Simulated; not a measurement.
One start relaxed at several levels (unnamed code in def2-TZVP; the program runs unrestricted): [borazine]+, multiplicity 2.

```xyz
12

B      0.9933    -1.0192    -0.0913
N      1.3603     0.2497     0.2622
B      0.3630     1.3286     0.3177
N     -0.9696     1.0407     0.1130
B     -1.4008    -0.2894    -0.2421
N     -0.3516    -1.3159    -0.3704
H      1.7859    -1.8868    -0.1685
H      2.3292     0.5080     0.3985
H      0.7374     2.4139     0.6073
H     -1.6208     1.7140     0.1409
H     -2.5461    -0.5240    -0.4073
H     -0.6804    -2.2196    -0.5601
```
Charge +1, spin multiplicity 2.

Bonds are judged by distance (1.2 times the sum of covalent radii, 1.32 for bridging hydrogen, 1.5 where pieces are held stiffly; atoms across a flat four-ring of two O, N, S or halogen bridges, and doubly bridged s-block atoms, are not joined).

The multiplicity alone is fixed; the levels may sit in different spatial states.

| level | first stationary point | lowering from it (kcal/mol) | final structure | point group | B–N bonds (Å) | B–H bonds (Å) | N–H bonds (Å) | lowest mode (cm⁻¹) | rough cost (core-s, shared machine) |
|---|---|---|---|---|---|---|---|---|---|
| PBE | minimum | 0.0 | same bonds | Cs | 1.424 to 1.469 | 1.188 to 1.203 | 1.019 to 1.025 | 188 | 800 |
| r2SCAN | minimum | 0.0 | same bonds | Cs | 1.415 to 1.476 | 1.181 to 1.191 | 1.012 to 1.018 | 195 | 1000 |
| B3LYP (VWN5) | minimum | 0.0 | same bonds | Cs | 1.412 to 1.496 | 1.178 to 1.182 | 1.012 to 1.018 | 149 | 1000 |
| PBE0 | minimum | 0.0 | same bonds | Cs | 1.393 to 1.498 | 1.184 to 1.185 | 1.012 to 1.021 | 162 | 1000 |

No other multiplicity that converged ends lower.
PBE, PBE0: At the end point <S²> = 0.76.
r2SCAN, B3LYP (VWN5): At the end point <S²> = 0.77.
